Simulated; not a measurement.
Two members of one family (C nanocrystals, hexagonal, H-capped), computed with an electronic-structure code in the gas phase. The two geometries come from different levels. A negative affinity means that the extra electron isn't bound at that geometry and level; within about 0.2 eV of zero the sign isn't settled. Binding counts from free atoms in the multiplicity of their measured ground term, without zero-point energy. Sets without diffuse functions give affinities that are too small. A dash marks a value that wasn't run or was left out as unsound. The structures are stationary points that may keep the symmetry of their start. Remarks come from the PBE and PBE0 runs and from stability tests at other levels; not every state was tested. A HOMO above zero means that the electron is unbound at that level and held by the basis, or that self-interaction error raises the level; the energy of removing that electron tells which.

First: C18H24 (singlet, charge 0, r2SCAN-D4/def2-SVP geometry).

```xyz
42

C     1.476    0.513    2.569
C     0.998    1.911    2.097
C     1.021   -0.552    1.569
C    -0.512   -0.554    1.456
C     0.225    1.774    0.782
C    -0.997    0.861    0.977
C    -0.992   -1.618    0.456
C    -2.521   -1.601    0.360
C    -1.788    0.709   -0.332
C    -2.998   -0.203   -0.114
C     1.610   -0.261    0.178
C     1.126    1.155   -0.300
C     1.165   -1.320   -0.843
C    -0.371   -1.309   -0.917
C     0.369    1.007   -1.630
C    -0.855    0.107   -1.395
C     1.761   -1.009   -2.219
C     1.283    0.389   -2.692
H     1.073    0.275    3.568
H     2.576    0.484    2.662
H     0.350    2.383    2.856
H     1.853    2.593    1.951
H     1.360   -1.550    1.903
H    -0.941   -0.781    2.450
H    -0.117    2.769    0.441
H    -1.657    1.311    1.741
H    -0.647   -2.612    0.792
H    -2.953   -1.853    1.342
H    -2.853   -2.389   -0.338
H    -2.124    1.707   -0.670
H    -3.675    0.255    0.627
H    -3.572   -0.280   -1.053
H     2.713   -0.277    0.249
H     1.997    1.816   -0.458
H     1.503   -2.315   -0.503
H    -0.699   -2.081   -1.637
H     0.026    2.004   -1.964
H    -1.413    0.011   -2.345
H     2.862   -1.051   -2.160
H     1.458   -1.792   -2.935
H     2.142    1.058   -2.871
H     0.739    0.317   -3.648
```

| level | HOMO (eV) | LUMO (eV) | gap (eV) | vertical EA (eV) | binding per atom (eV) |
| --- | --- | --- | --- | --- | --- |
| PBE-D4/def2-SVP | -5.81 | 0.25 | 6.06 | – | 4.90 |
| PBE-D4/def2-TZVP | -5.80 | -0.19 | 5.61 | -1.24 | 4.82 |
| r2SCAN-D4/def2-TZVP | -5.99 | 0.36 | 6.35 | – | 4.71 |
| PBE0-D4/def2-SVP | -7.05 | 1.11 | 8.16 | – | 4.84 |
| PBE0-D4/def2-TZVP | -7.00 | 0.61 | 7.60 | -1.61 | 4.77 |

Remarks: HOMO above zero (-1 doublet).

Second: C21H28 (singlet, charge 0, PBE-D4/def2-SVP geometry).

```
atom    x (Å)    y (Å)    z (Å)
  C1  -2.6520  -1.1655   1.0976
  C2  -2.2431  -0.2885  -0.1122
  C3  -0.9745   2.0713   1.3054
  C4  -0.6539   2.9197   0.0521
  C5  -0.7564  -0.2085   2.4174
  C6  -1.4001  -1.5142   1.9217
  C7  -0.3111   0.6810   1.2180
  C8  -0.7212  -0.0370  -0.1190
  C9   0.3373   2.1616  -0.8364
 C10  -0.2936   0.8496  -1.3403
 C11  -0.4183  -2.2874   1.0257
 C12   0.0297  -1.4171  -0.1867
 C13  -0.2914  -2.1386  -1.5133
 C14   0.6774   0.0631  -2.2416
 C15   0.0188  -1.2321  -2.7268
 C16   1.2301   0.9096   1.1880
 C17   1.6143   1.8117  -0.0484
 C18   1.9685  -0.4286   1.1173
 C19   1.5618  -1.1323  -0.1792
 C20   2.5884   1.0796  -0.9848
 C21   1.9493  -0.2461  -1.4260
 H22  -3.3862  -0.6360   1.7417
 H23  -3.1473  -2.1002   0.7606
 H24  -2.7717   0.6853  -0.0984
 H25  -2.5365  -0.7647  -1.0691
 H26  -2.0700   1.9635   1.4453
 H27  -0.6015   2.5629   2.2300
 H28  -1.5771   3.1324  -0.5290
 H29  -0.2282   3.9049   0.3347
 H30  -1.4899   0.3435   3.0436
 H31   0.1025  -0.4314   3.0853
 H32  -1.6877  -2.1426   2.7917
 H33   0.6123   2.7887  -1.7138
 H34  -1.2000   1.1004  -1.9357
 H35  -0.9117  -3.2137   0.6622
 H36   0.4585  -2.6248   1.6169
 H37  -1.3499  -2.4676  -1.5208
 H38   0.3124  -3.0704  -1.5418
 H39   0.9518   0.6966  -3.1133
 H40  -0.9088  -0.9835  -3.2835
 H41   0.6891  -1.7467  -3.4479
 H42   1.5037   1.4379   2.1278
 H43   2.0813   2.7524   0.3144
 H44   1.7254  -1.0565   1.9967
 H45   3.0650  -0.2803   1.1621
 H46   2.0800  -2.1132  -0.2496
 H47   2.7979   1.7104  -1.8765
 H48   3.5675   0.9095  -0.4927
 H49   2.6590  -0.8082  -2.0695
```

What does the change do? Estimate second minus first.


| level | Δ HOMO (eV) | Δ LUMO (eV) | Δ gap (eV) | Δ vertical EA (eV) | Δ binding per atom (eV) |
| --- | --- | --- | --- | --- | --- |
| PBE-D4/def2-SVP | 0.08 | 0.11 | 0.03 | – | 0.00 |
| PBE-D4/def2-TZVP | 0.07 | 0.11 | 0.05 | -0.04 | 0.00 |
| r2SCAN-D4/def2-TZVP | 0.07 | 0.11 | 0.04 | – | -0.01 |
| PBE0-D4/def2-SVP | 0.10 | 0.12 | 0.02 | – | -0.01 |
| PBE0-D4/def2-TZVP | 0.08 | 0.12 | 0.03 | -0.07 | -0.01 |

Remarks: HOMO above zero (-1 doublet).

Wall time of the runs: PBE0-D4/def2-SVP single point (2 runs, 42 to 49 atoms), 5.5 to 7.5 s each; PBE-D4/def2-SVP single point (2 runs, 42 to 49 atoms), 7 to 7.5 s each; r2SCAN-D4/def2-TZVP single point (2 runs, 42 to 49 atoms), 10 to 14 s each; PBE-D4/def2-TZVP single point (6 runs, 42 to 49 atoms), 9 to 43 s each; PBE-D4/def2-SVP relaxation (49 atoms), 16 s; PBE0-D4/def2-TZVP single point (8 runs, 42 to 49 atoms), 7.5 to 37 s each; r2SCAN-D4/def2-SVP relaxation (42 atoms), 29 s. They ran on one NVIDIA H100 GPU, with 2 threads of AMD EPYC 7R13. Launch command of the longest: `dft run in.yaml --threads 2 --pin off --events-out ev --progress --plain --max-ram 32768MiB --backend cuda --devices 0, --max-vram 18GiB`. The times give a sense of scale, and aren't a controlled comparison. The hosts and some GPUs were shared with other jobs. The program was a development build.
